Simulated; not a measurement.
Energy difference R1 + 2 R2 + R3 + 3 R4 → 6 P1 + P2, each structure at its B3LYP-D3(BJ)/def2-SVP stationary point, reached from a drawn start (curvature not checked).
R1, CH4 (SMILES C) (charge 0, multiplicity 1):
```xyz
5

C      0.000     0.000     0.000
H      0.635     0.635     0.635
H     -0.635    -0.635     0.635
H      0.635    -0.635    -0.635
H     -0.635     0.635    -0.635
```
P1: H2 (SMILES [H][H]), charge 0, multiplicity 1.
R2, H2O (SMILES O) (charge 0, multiplicity 1, Z-matrix in Å and degrees):
```
O
H 1 0.9667
H 1 0.9667 2 103.09
```
R3: HF (SMILES F), charge 0, multiplicity 1.
R4: SiH4 (SMILES [SiH4]), charge 0, multiplicity 1.
P2, CH9FO2Si3 (SMILES C[Si](F)(O[SiH3])O[SiH3]) (charge 0, multiplicity 1):
```
atom    x (Å)    y (Å)    z (Å)
----  -------  -------  -------
Si    -0.0401  -0.7908   0.5904
O     -1.3010   0.2151   0.2784
Si    -1.7954   1.7942   0.0956
O      1.2336  -0.4252  -0.3833
Si     2.2241   0.7926  -0.9358
F      0.4312  -0.5067   2.1195
C     -0.5353  -2.5562   0.3940
H     -3.2238   1.8894   0.4991
H     -1.6546   2.1993  -1.3312
H     -0.9709   2.6994   0.9457
H      2.6744   0.4457  -2.3102
H      3.4063   0.9393  -0.0430
H      1.4700   2.0803  -0.9712
H     -1.3730  -2.8011   1.0647
H     -0.8529  -2.7515  -0.6419
H      0.3075  -3.2240   0.6293
```

P less R. No zero-point or thermal terms. One arrangement of each flexible species, with no search for the lowest.

Cores are frozen in the correlated methods.

Programs: an electronic-structure code (Gaussian orbitals). Each number belongs to the level named beside it.

Total energies in hartree:

```tsv
structure	PBE/def2-TZVPP	r2SCAN/def2-TZVPP	CCSD(T)/cc-pV(D+d)Z
R1	-40.464360	-40.500583	-40.387577
P1	-1.166089	-1.171062	-1.163674
R2	-76.380213	-76.423123	-76.241267
R3	-100.393476	-100.446636	-100.228130
R4	-291.721820	-291.854122	-291.399762
P2	-1161.935203	-1162.504049	-1160.451517
```

Work out the reaction energy at each level in eV (1 hartree = 27.21139 eV), and say how far PBE/def2-TZVPP lies from CCSD(T)/cc-pV(D+d)Z.


- PBE/def2-TZVPP: 6 × (-1.166089) + (-1161.935203) − (-40.464360) − (-100.393476) − 2 × (-76.380213) − 3 × (-291.721820) = -0.148015 hartree = -4.028 eV
- r2SCAN/def2-TZVPP: 6 × (-1.171062) + (-1162.504049) − (-40.500583) − (-100.446636) − 2 × (-76.423123) − 3 × (-291.854122) = -0.174590 hartree = -4.751 eV
- CCSD(T)/cc-pV(D+d)Z: 6 × (-1.163674) + (-1160.451517) − (-40.387577) − (-100.228130) − 2 × (-76.241267) − 3 × (-291.399762) = -0.136034 hartree = -3.702 eV
PBE/def2-TZVPP less CCSD(T)/cc-pV(D+d)Z: -0.326 eV. CCSD(T)/cc-pV(D+d)Z is the level counted from, the highest shown, and no exact or measured value. Its double-zeta basis is small for a reaction that forms Si–O and Si–F bonds, so the difference mixes basis incompleteness with the change of method and isn't PBE's own error.

The program is an electronic-structure code.
